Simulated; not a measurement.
The gradient vanishes at this geometry of [ZrBr3]+.

```xyz
4

Zr    -0.2577     0.2574     0.5154
Br    -1.6981    -1.4599    -0.3778
Br     0.0789     1.9359    -1.1849
Br     1.8770    -0.7334     1.0472
```
Charge +1, spin multiplicity 1.

Task: A frequency calculation with r2SCAN/def2-TZVP with def2 ECPs, unrestricted as run follows. What does it show?

Result: Minimum. Modes (cm⁻¹): 72, 76, 76, 292, 349, 349. No other multiplicity that converged ends lower. At this point <S²> = 0.00. Spin–orbit coupling is left out, which matters for heavy atoms.
